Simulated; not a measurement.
Molecule: C₅H₇Si, net charge 0, doublet state. It need not be the lowest isomer of its formula. 
Coordinates optimised at B3LYP-D3(BJ)/def2-TZVP:
```
C
C 1 1.3602
H 2 1.0805 1 126.17
C 1 1.4770 2 107.44 3 -179.70
C 4 1.3413 1 110.06 2 -0.66
H 5 1.0799 4 126.64 1 -179.27
H 4 1.0811 5 125.97 6 0.16
C 2 1.4984 3 123.62 1 179.63
H 8 1.0971 2 111.88 3 -59.35
H 8 1.0975 9 105.81 2 -122.13
Si 1 1.8386 2 126.35 3 -3.45
H 11 1.4840 1 111.68 2 21.97
H 11 1.4846 12 111.62 1 -126.67
```
Charge 0, spin multiplicity 2.

Total electronic energies in hartree. Valence correlation only, unless marked. UHF or UKS for open shells. No spin-orbit coupling. No relativistic terms. CBS(X,Y): correlation extrapolated as X^-3; Hartree-Fock from the larger set.

The UHF reference is spin-contaminated (<S^2> 0.42 over the pure value in the largest basis). 

```tsv
level	program	energy (Eh)
r2SCAN/def2-TZVPD	unnamed code	-484.08496
B3LYP-D3(BJ)/def2-TZVPD	unnamed code + dftd3	-484.27610
B2GP-PLYP-D4/def2-TZVPD	unnamed code + dftd4	-483.84260
B2PLYP-D3(BJ)/def2-TZVPD	unnamed code + dftd3	-483.93160
MP2/cc-pV(Q+d)Z	unnamed code	-483.30461
SCS-MP2/STO-3G	unnamed code	-476.90441
CCSD(T)/cc-pVTZ	unnamed code	-483.34325
CCSD(T) with core electrons (1s frozen past Ne)/cc-pwCVTZ	unnamed code	-483.85965
CCSD(T)/CBS(cc-pV(T+d)Z,cc-pV(Q+d)Z)	unnamed code	-483.4479
```

Totals of different functionals don't rank their quality; only differences between species are comparable.
